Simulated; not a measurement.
Values are calculated unless marked as measured or tabulated.
All-electron atom: Cm24+ in [Xe] 4f14 5d4.

Level of theory: non-relativistic Kohn-Sham, LDA (Slater exchange, Perdew-Wang correlation), spin-unpolarised, spherical densities, point nucleus; relativity is left out, which matters for an element this heavy (a radial shooting solver on a logarithmic mesh with Libxc functionals).

Energy parts (Ry):
| part | energy |
|---|---|
| total | -56343.8115 |
| kinetic | 56330.9219 |
| electron-nucleus | -130524.2341 |
| Hartree | 18713.5782 |
| exchange-correlation | -864.0776 |

Orbitals (lengths in bohr, moments of r in powers of bohr; r(90%) holds 90 % of the orbital's charge):
1s: occ. 2; eigenvalue (Ry) -8105.217; <r^2> 0.0003315; r(90%) 0.0280; <r^4> 2.765e-07
2s: occ. 2; eigenvalue (Ry) -1454.101; <r^2> 0.005072; r(90%) 0.101; <r^4> 0.00004293
2p: occ. 6; eigenvalue (Ry) -1410.637; <r^2> 0.003718; r(90%) 0.0893; <r^4> 0.00002652
3s: occ. 2; eigenvalue (Ry) -403.3898; <r^2> 0.03033; r(90%) 0.237; <r^4> 0.001358
3p: occ. 6; eigenvalue (Ry) -381.8900; <r^2> 0.02759; r(90%) 0.230; <r^4> 0.001172
3d: occ. 10; eigenvalue (Ry) -341.6381; <r^2> 0.02077; r(90%) 0.206; <r^4> 0.0007398
4s: occ. 2; eigenvalue (Ry) -134.6027; <r^2> 0.1332; r(90%) 0.489; <r^4> 0.02498
4p: occ. 6; eigenvalue (Ry) -124.5083; <r^2> 0.1328; r(90%) 0.492; <r^4> 0.02532
4d: occ. 10; eigenvalue (Ry) -105.6319; <r^2> 0.1296; r(90%) 0.494; <r^4> 0.02535
4f: occ. 14; eigenvalue (Ry) -79.39410; <r^2> 0.1169; r(90%) 0.486; <r^4> 0.02324
5s: occ. 2; eigenvalue (Ry) -58.91205; <r^2> 0.4912; r(90%) 0.925; <r^4> 0.3267
5p: occ. 6; eigenvalue (Ry) -54.61528; <r^2> 0.5160; r(90%) 0.952; <r^4> 0.3635
5d: occ. 4; eigenvalue (Ry) -46.84857; <r^2> 0.5712; r(90%) 1.01; <r^4> 0.4543

The highest occupied level is 5d at -637.41 eV. Summed over all electrons, <r^2> = 10.82 bohr^2, which gives a Langevin (diamagnetic) susceptibility term of -8.57 x 10^-6 cm^3/mol.

Cost: the calculation behind this took 0.11 s (wall time) on one thread (processor not recorded).
